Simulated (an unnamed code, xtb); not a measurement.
## Isomers of C5H8BN in order of energy

5 gas-phase structures of C5H8BN, from a drawn sample of its isomers (lower ones may exist). Each was relaxed with GFN2-xTB; where two conformers were screened, the lower at r2SCAN-D4/def2-SVP is listed:

A. `B[C@H]1C[C@@H](C#N)C1`, a singlet
B. `BC1(C#N)CCC1`, a singlet
C. `B[C@H]1C[C@H](C#N)C1`, a singlet
D. `B[C@@H]1CC[C@@H]1C#N`, a singlet
E. `B[C@@H]1CC[C@H]1C#N`, a singlet

**Question.** Make a reasoned guess at their ranking by r2SCAN-D4/def2-SVP single-point energy.

**Answer.** Calculated order at r2SCAN-D4/def2-SVP: E (0.0), A (0.4), D (0.6), C (0.9), B (1.5) kcal/mol. Less than 1 kcal/mol parts E and A; A and D; D and C; C and B, so the order within those pairs means little.

Energies above the lowest of each column, in kcal/mol; the last columns are at B3LYP-D3(BJ)/def2-SVP geometries:

| structure | GFN2-xTB | HF/STO-3G | r2SCAN-D4/def2-SVP | B3LYP-D3(BJ)/def2-SVP | CCSD(T)/def2-SVP + ΔMP2/def2-TZVPP |
| --- | --- | --- | --- | --- | --- |
| E | 0.7 | 0.0 | 0.0 | 0.0 | 0.0 |
| A | 1.4 | 0.1 | 0.4 | 0.3 | 0.4 |
| D | 1.2 | 0.9 | 0.6 | 0.7 | 0.8 |
| C | 1.5 | 0.7 | 0.9 | 0.7 | 1.0 |
| B | 0.0 | 1.6 | 1.5 | 1.5 | 1.1 |

CCSD(T)/def2-SVP + ΔMP2/def2-TZVPP puts E lowest, with A and C and D within 1 kcal/mol; GFN2-xTB picks B. Flexible structures stand in one conformer each, not always the lowest. ΔMP2 is the change of the MP2 energy from the smaller to the larger basis.

Over these structures GFN2-xTB departs from r2SCAN-D4/def2-SVP by 0.7 kcal/mol on average once a common shift is removed. The r2SCAN-D4/def2-SVP energy: about 1.6 s on a shared host (unnamed code).

Hardware used for the timed runs behind this: 2 threads of Intel Xeon 6975P-C (Granite Rapids). The machines were shared, and the unnamed code was a development build.
